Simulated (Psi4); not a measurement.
CF4 (SMILES FC(F)(F)F), singlet, geometry from GFN2-xTB. Base run: PBE/def2-TZVPD (Psi4 1.11).

The Psi4 input:
```
memory 2 GB

molecule mol {
0 1
C     0.000000    0.000000   -0.000000
F     0.761567    0.766691    0.747684
F    -0.749402   -0.756914    0.769615
F    -0.767915    0.750644   -0.757410
F     0.755750   -0.760420   -0.759889
}

set {
  basis def2-tzvpd
  reference rks
}

energy('pbe')
print_variables()
```

Each row names what was changed in the base input (with any setting that the change needs).

```tsv
change	ΔE vs base (mEh)	basis functions	orbitals kept	SCF cycles
base	0.000	197	197	6
s_tolerance = 1e-2 (with s_orthogonalization canonical)	?	197	?	7
s_orthogonalization = symmetric	0.000	197	197	6
s_tolerance = 1e-4 (with s_orthogonalization canonical)	0.000	197	197	6
s_tolerance = 1e-5 (with s_orthogonalization canonical)	0.000	197	197	6
s_orthogonalization = partialcholesky	0.000	197	197	6
s_tolerance = 1e-3 (with s_orthogonalization canonical)	0.325	197	192	6
puream = off	?	?	?	6
s_tolerance = 1e-6 (with s_orthogonalization canonical)	0.000	197	197	6
```

**Question.** What belongs in the gaps?

**Answer.** 
- s_tolerance = 1e-2 (with s_orthogonalization canonical), ΔE vs base (mEh): 13.641
- s_tolerance = 1e-2 (with s_orthogonalization canonical), orbitals kept: 182
- puream = off, ΔE vs base (mEh): -3.535
- puream = off, basis functions: 227
- puream = off, orbitals kept: 227
